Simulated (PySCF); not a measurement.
Geometries of 2 isomers of C5H6F2O, from PBE0-D3(BJ)/def2-SVP geometry optimisation, gas phase in PySCF 2.14.0. One conformer each, no zero-point energy, no frequencies.

Question: Which is lower in electronic energy at this level?
A.
```xyz
14
angstrom
F      2.561    0.277   -1.376
C      2.338   -0.308   -0.178
F      2.951    0.441    0.772
C      0.881   -0.410    0.118
C     -0.072   -0.069   -0.749
C     -1.514   -0.163   -0.435
C     -2.146    0.737    0.544
O     -1.864   -0.607    0.854
H      2.834   -1.297   -0.189
H      0.613   -0.795    1.107
H      0.198    0.300   -1.744
H     -2.150   -0.551   -1.244
H     -3.209    0.992    0.442
H     -1.520    1.483    1.050
```
B.
```xyz
14
angstrom
C      2.400    0.551    1.530
C      1.760   -0.156    0.588
C      0.375    0.045    0.206
C     -0.213   -0.709   -0.738
O     -1.503   -0.648   -1.155
C     -2.411    0.015   -0.383
F     -3.617   -0.311   -0.833
F     -2.264    1.347   -0.510
H      1.897    1.350    2.084
H      3.446    0.355    1.775
H      2.302   -0.948    0.058
H     -0.174    0.853    0.698
H      0.328   -1.482   -1.289
H     -2.314   -0.248    0.687
```

Answer: B. That is `C=C/C=C/OC(F)F`, 14.8 kcal/mol below the other.

| SMILES | atoms numbered as above | E (Eh) | relative (kcal/mol) | relative (kJ/mol) | dipole (D) |
| --- | --- | --- | --- | --- | --- |
| C=C/C=C/OC(F)F | [CH2:1]=[CH:2]/[CH:3]=[CH:4]/[O:5][CH:6]([F:7])[F:8] | -468.16730 | 0.0 | 0.0 | 1.91 |
| FC(F)/C=C/[C@@H]1CO1 | [F:1][CH:2]([F:3])/[CH:4]=[CH:5]/[C@@H:6]1[CH2:7][O:8]1 | -468.14374 | 14.8 | 61.8 | 1.83 |

As drawn, the higher has a three-membered ring, which the lower lacks.

Run times: of two timed runs behind this (PBE0-D3(BJ)/def2-SVP geometry optimisation; inputs of 14 atoms), the shorter took 59 s of wall time and the longer 78 s, on one thread (processor not recorded).
